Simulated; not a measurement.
The same path of Cl3HOSi + H2 (8 atoms, charge 0, multiplicity 1) was run twice with different band settings. Lost on the way: Si1–O2, H7–H8. Made: Si1–H7, O2–H8.

Level of theory: RKS B3LYP-D4/def2-SVP.

Relaxed end points:

```xyz
8
Properties=species:S:1:pos:R:3
Si -0.300 0.426 -0.262
O 0.030 -0.023 1.283
H -0.713 -0.208 1.873
Cl 1.498 0.725 -1.177
Cl -1.409 2.157 -0.304
Cl -1.358 -1.034 -1.247
H 1.631 -2.739 2.188
H 1.353 -2.073 1.944
```

```xyz
8
Properties=species:S:1:pos:R:3
Si 0.625 0.021 -0.347
O -0.253 -1.079 2.280
H -0.841 -0.334 2.468
Cl 1.463 0.736 -2.093
Cl -0.497 1.564 0.452
Cl -0.636 -1.530 -0.882
H 1.708 -0.412 0.542
H -0.839 -1.737 1.880
```

Common settings: movable images 7; climbing image yes; optimiser quadratic models (default); start path through a guess of the saddle point; force threshold 0.03 eV/Å; iteration limit 60; end points relaxed.

| run | spring |
| --- | --- |
| 1 | 5.0 eV/Å² |
| 2 | 20.0 eV/Å² |

**Question.** What does each run give, and how far can it be trusted?

**Answer.** Run 1: converged after 45 iterations, highest image 2.297 eV above the first end. Neighbouring images differ by up to 1.7 eV, so the band resolves the path poorly. A vibrational analysis at the climbing image gives one clearly imaginary mode, 1403i cm⁻¹: a first-order saddle point.
Run 2: converged after 43 iterations, highest image 2.297 eV above the first end. Neighbouring images differ by up to 1.7 eV, so the band resolves the path poorly. Another band between the same ends (7 images) ends at a top of the same energy, where a vibrational analysis finds 1 clearly imaginary mode.
The orbitals stay closed-shell, which can raise the energy where a bond breaks towards radicals; this wasn't checked here.

Wall time of the runs: B3LYP-D4/def2-SVP relaxation (2 runs, 8 atoms), 44 to 59 s each; B3LYP-D4/def2-SVP vibrational analysis, 65 s; B3LYP-D4/def2-SVP path search (2 runs, 8 atoms), 9.2 to 9.6 min each. They ran on 2 threads of Arm Neoverse V2. Launch command: `dft run input.yaml --threads 2 --pin off --max-ram 3072MiB --backend cpu --events-out ev --progress --plain --runs-dir out`. Each time covers all that its run computed. The hosts were shared, and the program was a development build.
